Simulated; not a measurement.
Isolated molecules relaxed with PBE0-D4/def2-TZVP; ΔE leaves out vibrations. CBS: MP2 limit from def2 TZ/QZ plus the TZ coupled-cluster correction, frozen cores. This one scheme is used for every species. One conformer a species, not always the lowest.

`BN[SiH2]NC` + H–F → `CN[SiH2]F` + `BN`  (ligand exchange at the Si–N bond)

```json
{"level": "HF/CBS(def2)", "ΔE (eV)": "-1.22"}
{"level": "CCSD/CBS(def2)", "ΔE (eV)": "-1.04"}
```

Task: What does CCSD(T)/CBS give? (An estimate is asked.)

Result: The calculation gave: -1.01 eV. The listed levels differ from it by -0.21, -0.03 eV.

Largest T1 diagnostic among the species: 0.012.

The D4 term adds +0.11 eV with B3LYP and +0.06 eV with PBE0; it sums over pairs of atoms, weighted by their polarisabilities, and B3LYP, whose exchange is more repulsive, gets the larger term. In def2-TZVPP, CCSD(T) changes the Hartree–Fock value by +0.19 eV (the triples alone add +0.03 eV) and MP2 changes it by +0.21 eV.

B3LYP here is the variant with VWN-RPA as its local correlation; programs differ in this.

CCSD(T)/CBS has its own doubt, a few kJ/mol and more with outer-core shells, so smaller differences from it don't rank the levels.

Wall-clock times of runs on species here (2 to 14 atoms): PBE0-D4/def2-TZVPP single point (4 runs), 0.15 to 3.5 s each; PBE0-D4/def2-TZVP relaxation (4 runs), 0.76 to 66 s each. They ran on 2 to 4 threads of AMD EPYC 7R13 or Arm Neoverse V2 (where recorded). Some hosts were shared with other jobs. The program was a development build.
